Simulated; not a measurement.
Computed with an electronic-structure code on PBE0-D4/def2-TZVP structures; ΔE is electronic, products minus reactants. CCSD(T)/CBS is the MP2 limit (def2-TZVPP, def2-QZVPP) plus CCSD(T) − MP2 in def2-TZVPP, frozen cores. This one scheme is used for every species. DFT in def2-TZVPP. B3LYP here is the variant with VWN-RPA as its local correlation; programs differ in this. One conformer a species, not always the lowest.

Reaction (substitution at a C–N bond): `BN(C)CF` + CH₃OH → `COCF` + `BNC`

```json
{"level": "PBE-D4", "ΔE (kcal/mol)": "-1.1", "difference from CCSD(T)/CBS": "-1.4"}
{"level": "r2SCAN-D4", "ΔE (kcal/mol)": "-1.4", "difference from CCSD(T)/CBS": "-1.7"}
{"level": "PBE0-D4", "ΔE (kcal/mol)": "-0.7", "difference from CCSD(T)/CBS": "-1.0"}
{"level": "B3LYP-D4", "ΔE (kcal/mol)": "-1.2", "difference from CCSD(T)/CBS": "-1.5"}
{"level": "ωB97X-V", "ΔE (kcal/mol)": "-1.0", "difference from CCSD(T)/CBS": "-1.3"}
{"level": "ωB97M-V", "ΔE (kcal/mol)": "-0.8", "difference from CCSD(T)/CBS": "-1.1"}
{"level": "B2PLYP", "ΔE (kcal/mol)": "-1.2", "difference from CCSD(T)/CBS": "-1.5"}
{"level": "PBE", "ΔE (kcal/mol)": "-1.7", "difference from CCSD(T)/CBS": "-2.0"}
{"level": "r2SCAN", "ΔE (kcal/mol)": "-1.6", "difference from CCSD(T)/CBS": "-1.9"}
{"level": "PBE0", "ΔE (kcal/mol)": "-1.2", "difference from CCSD(T)/CBS": "-1.5"}
{"level": "B3LYP", "ΔE (kcal/mol)": "-2.1", "difference from CCSD(T)/CBS": "-2.4"}
{"level": "HF/def2-TZVPP", "ΔE (kcal/mol)": "-2.3", "difference from CCSD(T)/CBS": "-2.6"}
{"level": "MP2/def2-TZVPP", "ΔE (kcal/mol)": "0.6", "difference from CCSD(T)/CBS": "0.3"}
{"level": "SCS-MP2/def2-TZVPP", "ΔE (kcal/mol)": "0.0", "difference from CCSD(T)/CBS": "-0.3"}
{"level": "CCSD/def2-TZVPP", "ΔE (kcal/mol)": "-0.3", "difference from CCSD(T)/CBS": "-0.6"}
{"level": "CCSD(T)/def2-TZVPP", "ΔE (kcal/mol)": "-0.1", "difference from CCSD(T)/CBS": "-0.4"}
{"level": "HF/def2-QZVPP", "ΔE (kcal/mol)": "-2.2", "difference from CCSD(T)/CBS": "-2.5"}
{"level": "MP2/def2-QZVPP", "ΔE (kcal/mol)": "0.9", "difference from CCSD(T)/CBS": "0.6"}
{"level": "SCS-MP2/def2-QZVPP", "ΔE (kcal/mol)": "0.3", "difference from CCSD(T)/CBS": "0.0"}
{"level": "HF/CBS(def2)", "ΔE (kcal/mol)": "-2.2", "difference from CCSD(T)/CBS": "-2.5"}
{"level": "MP2/CBS(def2)", "ΔE (kcal/mol)": "1.0", "difference from CCSD(T)/CBS": "0.7"}
{"level": "CCSD/CBS(def2)", "ΔE (kcal/mol)": "0.1", "difference from CCSD(T)/CBS": "-0.2"}
{"level": "CCSD(T)/CBS", "ΔE (kcal/mol)": "0.3", "difference from CCSD(T)/CBS": "0"}
```

Largest T1 diagnostic among the species: 0.012.

In def2-TZVPP, CCSD(T) changes the Hartree–Fock value by +2.2 kcal/mol (the triples alone add +0.1 kcal/mol) and MP2 changes it by +2.9 kcal/mol. The D4 term adds +0.9 kcal/mol with B3LYP and +0.5 kcal/mol with PBE0; it sums over pairs of atoms, weighted by their polarisabilities, and B3LYP, whose exchange is more repulsive, gets the larger term.

CCSD(T)/CBS has its own doubt, a few kJ/mol and more with outer-core shells, so smaller differences from it don't rank the levels.

Wall-clock times of runs on species here (6 to 12 atoms): PBE0-D4/def2-TZVPP single point (4 runs), 0.85 to 2.1 s each on 2 to 4 threads; B3LYP-D4/def2-TZVPP single point (4 runs), 1.1 to 3.8 s each on 2 to 4 threads; wB97X-V/def2-TZVPP single point (4 runs), 2.5 to 6 s each on 2 to 4 threads; PBE0-D4/def2-TZVP relaxation (4 runs), 4.7 to 25 s each on 2 to 4 threads; CCSD(T)/def2-TZVPP single point (4 runs), 6.5 s to 2.5 min each on 2 to 4 threads; CCSD(T)/def2-QZVPP single point, 87 s on 2 threads. They ran on Arm Neoverse V1 or Arm Neoverse V2 (where recorded). Some hosts were shared with other jobs. The program was a development build.
